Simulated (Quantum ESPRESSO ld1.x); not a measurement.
Values are calculated unless marked as measured or tabulated.
Es XVI, configuration [Hg] 5f4 (the NIST ground configuration).

Code: ld1.x of Quantum ESPRESSO 7.5. Model: non-relativistic Kohn-Sham, PBEsol, spin-unpolarised, spherical densities, point nucleus; relativity is left out, which matters for an element this heavy.

Energy parts (hartree):
total: -30477.920
kinetic: 30472.296
electron-nucleus: -71431.948
Hartree: 10955.811
exchange-correlation: -474.079

Orbitals (lengths in bohr, moments of r in powers of bohr; <r^-3> diverges for s and p1/2; r(90%) holds 90 % of the orbital's charge):
\begin{tabular}{lrrrr}
orbital & occ. & eigenvalue (hartree) & <r^-3> & r(90%) \\ \hline
1s & 2 & -4308.81 & - & 0.0271 \\
2s & 2 & -767.294 & - & 0.0975 \\
2p & 6 & -744.606 & 35380 & 0.0865 \\
3s & 2 & -205.872 & - & 0.229 \\
3p & 6 & -194.586 & 8140 & 0.222 \\
3d & 10 & -173.476 & 1494 & 0.198 \\
4s & 2 & -61.5355 & - & 0.471 \\
4p & 6 & -56.1850 & 2185 & 0.474 \\
4d & 10 & -46.1680 & 372.5 & 0.475 \\
4f & 14 & -32.1896 & 100.2 & 0.465 \\
5s & 2 & -21.2484 & - & 0.925 \\
5p & 6 & -19.0328 & 585.1 & 0.959 \\
5d & 10 & -15.0607 & 88.52 & 1.04 \\
5f & 4 & -10.1311 & 17.93 & 1.24 \\
6s & 2 & -9.78546 & - & 1.71 \\
6p & 0 & -8.91474 & 174.9 & 1.80 \\
6d & 0 & -7.40079 & 25.95 & 2.00 \\
7s & 0 & -5.72487 & - & 2.77 \\
\end{tabular}

The highest occupied level is 6s at -266.28 eV. Virial ratio -V/T = 2.00018. For comparison, the ionisation energy in NIST's Atomic Spectra Database is 294 eV (theoretical). In exact Kohn-Sham theory the highest level is minus the ionisation energy, but local and semilocal functionals leave it too shallow, through self-interaction and a potential that decays too fast; potentials with the right tail come closer. Summed over all electrons, <r^2> = 20.77 bohr^2, which gives a Langevin (diamagnetic) susceptibility term of -16.4 x 10^-6 cm^3/mol.

Beside tabulated values, note that spin-unpolarised runs miss the spin-polarisation part of the exchange energy of open shells.

Cost: the run behind this took 1.1 s of wall time on one thread (processor not recorded).
